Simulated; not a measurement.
Trial structure: HfO(OH)2, start shape: T-shaped.

```xyz
6

Hf    -0.3606     0.0000     0.0000
O     -0.3606     0.0000     2.4041
H     -1.2397     0.0000     2.8140
O     -0.3606     0.0000    -2.4041
H      0.5185     0.0000    -2.8140
O      1.8030     0.0000     0.0000
```
Charge 0, spin multiplicity 1.

Question: Describe the outcome of relaxing it with PBE0/def2-TZVP with def2 ECPs, restricted as run.

Answer: After 25 energy evaluations the energy has fallen by 5.97 eV and the intended bonds are there, in a shape that is pyramidal, angles summing to 338°. The end point (Cs): minimum.

Final geometry:
Bond lengths (Å): Hf1–O2 1.962, Hf1–O4 1.962, Hf1–O6 1.766, O2–H3 0.956, O4–H5 0.956; angles (°): O2–Hf1–O4 114.3, O2–Hf1–O6 111.7, O4–Hf1–O6 111.7, Hf1–O2–H3 134.2, Hf1–O4–H5 134.2.

The run left the plane of its flat start without a push: numerical noise or an electronic solution of lower symmetry broke it. Spin–orbit coupling is left out, which matters for heavy atoms. Bonds are judged by distance (1.2 times the sum of covalent radii, 1.32 for bridging hydrogen, 1.5 where pieces are held stiffly; atoms across a flat four-ring of two O, N, S or halogen bridges, and doubly bridged s-block atoms, are not joined).
